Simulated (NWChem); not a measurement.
Species: CH$_{7}$AlO$_{3}$; SMILES of its parts O.[CH3][Al]([OH])[OH]

```xyz
12

Al     0.0461     0.2010    -0.1676
C     -0.3663     2.0495     0.3255
H     -0.3138     2.7280    -0.5525
H      0.3256     2.4537     1.0937
H     -1.3973     2.1250     0.7301
O      1.6799    -0.3748    -0.4325
H      2.4425     0.2202    -0.4828
O     -1.1693    -0.7955    -0.9864
H     -1.1130    -1.0508    -1.9187
O     -0.2740    -1.1070     1.3399
H      0.5993    -1.5577     1.3047
H     -0.8379    -1.6092     0.6822
```
Atoms are numbered in this order, from 1.

Program: NWChem. The geometry was optimised at PBE-D3(BJ)/def2-SVP. Not confirmed as a minimum by frequencies. Hybrids' shares of exact exchange are those that their runs print; pure functionals count as 0. The functionals differ in more than this share.

| row | share of exact exchange | highest occupied level (eV) |
|---|---|---|
| PBE/def2-SVP | 0.00 | -6.12 |
| HCTH/407/def2-SVP | 0.00 | -6.31 |
| TPSSh/def2-SVP | 0.10 | -6.83 |
| B3LYP/def2-SVP | 0.20 | -7.34 |
| PW6B95/def2-SVP | 0.28 | withheld |
| MPW1K/def2-SVP | 0.43 | -8.72 |

Q: Fit a straight line of the last column on the one before it, predict the withheld value, and compare with the run.

A: 
1. Means of the 5 shown rows: x = 0.146, y = -7.064. Slope Σ(x − x̄)(y − ȳ)/Σ(x − x̄)² = -0.7439/0.1283 = -5.797; intercept -6.218.
2. The shown rows scatter about the line by 0.064 (root mean square); the largest residual is +0.10, at PBE/def2-SVP.
3. At x = 0.28 (PW6B95/def2-SVP; inside the shown range) the line gives -7.84.
4. The run gives -7.71, +0.13 from the line, 2.0 times the scatter.
